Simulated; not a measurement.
One change: `[CH3][GeH]([F])[NH]C(C)(C)C` becomes `C[O][GeH]([CH3])[NH]C(C)(C)C`.

PBE0-D4/def2-TZVP geometries, multiplicity 1. Each molecule was computed in one conformer, which needn't be the lowest.

Scalar relativity is left out up to krypton.

```
                                          property  `[CH3][GeH]([F])[NH]C(C)(C)C`
                HOMO energy (PBE0/def2-TZVPP) / eV                          -6.94
               LUMO energy (B3LYP/def2-TZVPP) / eV                           0.48
  size of the dipole moment (B3LYP/def2-TZVPP) / D                           2.08
size of the dipole moment (ωB97M-V/def2-TZVPP) / D                           2.06
    size of the dipole moment (PBE/def2-TZVPP) / D                           2.02
           HOMO–LUMO gap (ωB97M-V/def2-TZVPP) / eV                          11.54
```

Q: What does the change do to each property? (An estimate is asked.)

A: Computed: 
```
                                          property  `C[O][GeH]([CH3])[NH]C(C)(C)C`  shift
                HOMO energy (PBE0/def2-TZVPP) / eV                           -6.67   0.27
               LUMO energy (B3LYP/def2-TZVPP) / eV                            0.61   0.13
  size of the dipole moment (B3LYP/def2-TZVPP) / D                            0.84  -1.24
size of the dipole moment (ωB97M-V/def2-TZVPP) / D                            0.85  -1.21
    size of the dipole moment (PBE/def2-TZVPP) / D                            0.81  -1.21
           HOMO–LUMO gap (ωB97M-V/def2-TZVPP) / eV                           11.37  -0.17
```

With PBE0 the HOMO rises by 0.27 eV and the LUMO rises by 0.13 eV, so the gap narrows by about 0.14 eV. PBE moves the HOMO by 0.25 eV and ωB97M-V by 0.28 eV. Dipoles are sizes alone; their direction can turn.

B3LYP here is the variant with VWN-RPA as its local correlation; programs differ in this.

Positive LUMOs are unbound, so they and the gaps depend on the basis.

Wall times of runs on species here (22 to 26 atoms): PBE0-D4/def2-TZVPP single point (2 runs), 1.9 to 2.3 s each; B97M-V/def2-TZVPP single point (2 runs), 2.8 to 4.3 s each; wB97M-V/def2-TZVPP single point (2 runs), 4.6 to 13 s each; PBE0-D4/def2-TZVP relaxation (2 runs), 14 to 15 s each. They ran on one NVIDIA H100 GPU, with 6 threads (processor not recorded). Some GPUs were shared with other jobs. The program was a development build.
